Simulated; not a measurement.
cis-Mo(NH3)2(CO)4 (C₄H₆MoN₂O₄). Charge 0, multiplicity 1. Geometry PBE-D4/def2-SVP; atoms count from 1.

Cartesian coordinates in Å:
```
Mo 0.1298 -0.3699 -0.1694
N -1.0843 0.3275 1.7142
H -0.8308 -0.3052 2.4839
H -2.0999 0.2312 1.5889
H -0.9179 1.2811 2.0649
C 1.1600 -0.8946 -1.7516
O 1.7777 -1.2088 -2.6997
N 0.3005 1.9117 -0.6908
H 0.1983 1.9976 -1.7102
H 1.2265 2.2956 -0.4639
H -0.3937 2.5524 -0.2812
C -0.0544 -2.2620 0.3059
O -0.1651 -3.3959 0.5909
C -1.5506 -0.5759 -1.2944
O -2.4821 -0.7790 -1.9716
C 1.8786 -0.3636 0.8667
O 2.9073 -0.4422 1.4174
```

In the def2 sets Mo takes a core potential; there is no spin–orbit coupling.

(1) Estimate the Mulliken populations from the PBE0/def2-TZVP orbitals of the program.

(2) And the Mayer bond orders between heavy atoms (over 0.3)?

## Answers

(1) 
```json
{"atom": "Mo1", "charge (e)": "0.31", "d electrons": "4.94"}
{"atom": "N2", "charge (e)": "-0.70", "d electrons": "–"}
{"atom": "H3", "charge (e)": "0.30", "d electrons": "–"}
{"atom": "H4", "charge (e)": "0.28", "d electrons": "–"}
{"atom": "H5", "charge (e)": "0.26", "d electrons": "–"}
{"atom": "C6", "charge (e)": "0.04", "d electrons": "–"}
{"atom": "O7", "charge (e)": "-0.19", "d electrons": "–"}
{"atom": "N8", "charge (e)": "-0.70", "d electrons": "–"}
{"atom": "H9", "charge (e)": "0.30", "d electrons": "–"}
{"atom": "H10", "charge (e)": "0.29", "d electrons": "–"}
{"atom": "H11", "charge (e)": "0.26", "d electrons": "–"}
{"atom": "C12", "charge (e)": "0.04", "d electrons": "–"}
{"atom": "O13", "charge (e)": "-0.19", "d electrons": "–"}
{"atom": "C14", "charge (e)": "0.00", "d electrons": "–"}
{"atom": "O15", "charge (e)": "-0.15", "d electrons": "–"}
{"atom": "C16", "charge (e)": "0.00", "d electrons": "–"}
{"atom": "O17", "charge (e)": "-0.15", "d electrons": "–"}
```
Mulliken values depend strongly on the basis.

(2) Mo1–C6 1.27 (1.96 Å); Mo1–C12 1.27 (1.96 Å); Mo1–C14 1.03 (2.03 Å); Mo1–C16 1.03 (2.03 Å); C6–O7 2.15 (1.17 Å); C12–O13 2.15 (1.17 Å); C14–O15 2.19 (1.17 Å); C16–O17 2.19 (1.17 Å).
